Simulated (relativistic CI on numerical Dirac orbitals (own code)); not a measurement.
# Bk77+: q coefficients and field-shift factors

Method of calculation: Dirac-Coulomb-Breit CI, KLI orbitals optimised for each configuration, derivatives by finite differences, unscaled Slater integrals, QED left out (own radial code, finite nucleus).

Configurations in the expansion (outside the closed core [Ne]): 3s2 3p6 3d2, 3s2 3p5 3d3, 3s 3p6 3d3, 3s2 3p6 3d 4s, 3s2 3p6 3d 4p, 3s2 3p6 4s2. Double excitations out of closed p, d and f shells are left out; levels of such configurations are missing from the list, as are those of other unlisted configurations, and high levels can miss mixing partners.

With x = (α/α₀)² − 1 an excitation energy changes as ω = ω₀ + qx; K = 2q/ω₀ is the relative enhancement. Terms are leading LS components, so labels can repeat. The field-shift factor is F = δν/δ⟨r²⟩ for the transition from the lowest level.

Lowest level 3s2 3p6 3d2 3F_2.

| Level | ω₀ (cm⁻¹) | q (cm⁻¹) | K | F (GHz/fm²) |
| --- | --- | --- | --- | --- |
| 3s2 3p6 3d2 3P_0 | 293036 | 38400 | 0.262 | 7.44 |
| 3s2 3p6 3d2 3F_3 | 2109359 | 2.231e+06 | 2.12 | 213 |
| 3s2 3p6 3d2 3P_2 | 2230192 | 2.235e+06 | 2 | 211 |
| 3s2 3p6 3d2 1G_4 | 2266094 | 2.221e+06 | 1.96 | 215 |
| 3s2 3p6 3d2 3P_1 | 2298109 | 2.259e+06 | 1.97 | 212 |
| 3s2 3p5 3d3 3D°_2 | 3196306 | 347400 | 0.217 | 178 |
| 3s2 3p5 3d3 3P°_1 | 3279688 | 376300 | 0.229 | 182 |
| 3s2 3p5 3d3 3F°_3 | 3308032 | 336000 | 0.203 | 180 |
| 3s2 3p5 3d3 3P°_0 | 3308087 | 365800 | 0.221 | 181 |
| 3s2 3p6 3d2 3F_4 | 4308619 | 4.462e+06 | 2.07 | 426 |
| 3s2 3p6 3d2 1D_2 | 4417905 | 4.483e+06 | 2.03 | 424 |
| 3s2 3p6 3d2 1S_0 | 4702395 | 4.496e+06 | 1.91 | 434 |
| 3s2 3p5 3d3 5F°_3 | 5191506 | 2.562e+06 | 0.987 | 388 |
| 3s2 3p5 3d3 5G°_4 | 5253740 | 2.551e+06 | 0.971 | 389 |
| 3s2 3p5 3d3 5S°_2 | 5276559 | 2.565e+06 | 0.972 | 388 |
| 3s2 3p5 3d3 5D°_2 | 5324012 | 2.581e+06 | 0.97 | 391 |
| 3s2 3p5 3d3 3H°_6 | 5327732 | 2.5e+06 | 0.938 | 388 |
| 3s2 3p5 3d3 5D°_1 | 5334225 | 2.576e+06 | 0.966 | 387 |
| 3s2 3p5 3d3 3G°_5 | 5339348 | 2.526e+06 | 0.946 | 390 |
| 3s2 3p5 3d3 3G°_3 | 5359780 | 2.554e+06 | 0.953 | 390 |
| 3s2 3p5 3d3 5D°_0 | 5362425 | 2.571e+06 | 0.959 | 389 |
| 3s2 3p5 3d3 3F°_4 | 5363869 | 2.54e+06 | 0.947 | 390 |
| 3s2 3p5 3d3 3G°_4 | 5434010 | 2.541e+06 | 0.935 | 391 |

At this charge energies of transitions that change n are usually good to better than 1 %, and those within a shell (Δn = 0) to a few per cent.
